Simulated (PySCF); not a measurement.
C5H12Si.
Numbering: `[CH2:1]=[CH:2][CH2:3][CH2:4][CH2:5][SiH3:6]` (hydrogens: H7, H8 on C1; H9 on C2; H10, H11 on C3; H12, H13 on C4; H14, H15 on C5; H16, H17, H18 on Si6)

Computed, not measured: core-valence-separated Tamm–Dancoff BHandHLYP/aug-pcX-1 (pcseg-1 on H, def2-SVPD on Si) in PySCF, non-relativistic, gas phase, PBE0-D3(BJ)/def2-SVP geometry.

Computed carbon K-edge spectrum, Gaussian lines of 0.8 eV full width, highest printed point 100; it ends one width below the last computed root. No empirical shift is added; at this level the pattern usually sits a few eV under experiment.

```json
{"photon energy (eV)": "281.6", "absorption": "1"}
{"photon energy (eV)": "281.7", "absorption": "1"}
{"photon energy (eV)": "281.8", "absorption": "3"}
{"photon energy (eV)": "281.9", "absorption": "6"}
{"photon energy (eV)": "282.0", "absorption": "10"}
{"photon energy (eV)": "282.1", "absorption": "17"}
{"photon energy (eV)": "282.2", "absorption": "27"}
{"photon energy (eV)": "282.3", "absorption": "38"}
{"photon energy (eV)": "282.4", "absorption": "50"}
{"photon energy (eV)": "282.5", "absorption": "60"}
{"photon energy (eV)": "282.6", "absorption": "67"}
{"photon energy (eV)": "282.7", "absorption": "67"}
{"photon energy (eV)": "282.8", "absorption": "62"}
{"photon energy (eV)": "282.9", "absorption": "53"}
{"photon energy (eV)": "283.0", "absorption": "41"}
{"photon energy (eV)": "283.1", "absorption": "30"}
{"photon energy (eV)": "283.2", "absorption": "19"}
{"photon energy (eV)": "283.3", "absorption": "12"}
{"photon energy (eV)": "283.4", "absorption": "6"}
{"photon energy (eV)": "283.5", "absorption": "3"}
{"photon energy (eV)": "283.6", "absorption": "2"}
{"photon energy (eV)": "283.7", "absorption": "1"}
{"photon energy (eV)": "283.8", "absorption": "0"}
{"photon energy (eV)": "283.9", "absorption": "0"}
{"photon energy (eV)": "284.0", "absorption": "0"}
{"photon energy (eV)": "284.1", "absorption": "0"}
{"photon energy (eV)": "284.2", "absorption": "0"}
{"photon energy (eV)": "284.3", "absorption": "0"}
{"photon energy (eV)": "284.4", "absorption": "0"}
{"photon energy (eV)": "284.5", "absorption": "1"}
{"photon energy (eV)": "284.6", "absorption": "1"}
{"photon energy (eV)": "284.7", "absorption": "2"}
{"photon energy (eV)": "284.8", "absorption": "3"}
{"photon energy (eV)": "284.9", "absorption": "6"}
{"photon energy (eV)": "285.0", "absorption": "9"}
{"photon energy (eV)": "285.1", "absorption": "13"}
{"photon energy (eV)": "285.2", "absorption": "19"}
{"photon energy (eV)": "285.3", "absorption": "27"}
{"photon energy (eV)": "285.4", "absorption": "37"}
{"photon energy (eV)": "285.5", "absorption": "50"}
{"photon energy (eV)": "285.6", "absorption": "63"}
{"photon energy (eV)": "285.7", "absorption": "77"}
{"photon energy (eV)": "285.8", "absorption": "89"}
{"photon energy (eV)": "285.9", "absorption": "97"}
{"photon energy (eV)": "286.0", "absorption": "100"}
{"photon energy (eV)": "286.1", "absorption": "98"}
{"photon energy (eV)": "286.2", "absorption": "90"}
```

**Question.** Assign the maxima to core holes.

**Answer.** 2 maxima:
- 282.7 eV: C2 (alkene CH carbon), 282.68 eV, f = 0.067, 1s→π*, 55 % of the height at the exact maximum; C1 (terminal =CH2 carbon), 282.64 eV, f = 0.055, 1s→π*, 45 % of the height at the exact maximum
- 286.0 eV: C5 (sp3 carbon bound to silicon), 286.08 eV, f = 0.034, 18 % of the height at the exact maximum; C1 (terminal =CH2 carbon), 286.02 eV, f = 0.027, 15 % of the height at the exact maximum; C5 (sp3 carbon bound to silicon), 285.85 eV, f = 0.030, 15 % of the height at the exact maximum; C3 (allylic carbon), 286.15 eV, f = 0.024, 12 % of the height at the exact maximum

Further lines of some strength in the range: C5, 285.27 eV, f = 0.011; C3, 285.59 eV, f = 0.010; C1, 285.63 eV, f = 0.009; C4, 285.83 eV, f = 0.016; C2, 285.89 eV, f = 0.017.

Roots within 0.03 eV on the same or equivalent atoms count as one line; shares under 12 % aren't listed.

Vibrational structure and lifetime widths aren't in the curve. The ionisation threshold wasn't computed; near and above it a finite basis only mimics Rydberg series and continuum.

Hardware: one thread of an Intel Xeon Platinum 8488C, shared host. Cost: 23 s, 0.99 GiB resident at most.

The values belong to the conformer `[CH2:1]=[CH:2][CH2:3][CH2:4][CH2:5][SiH3:6]`: C1–C2–C3–C4 121°, C2–C3–C4–C5 179°, C3–C4–C5–Si6 178°.
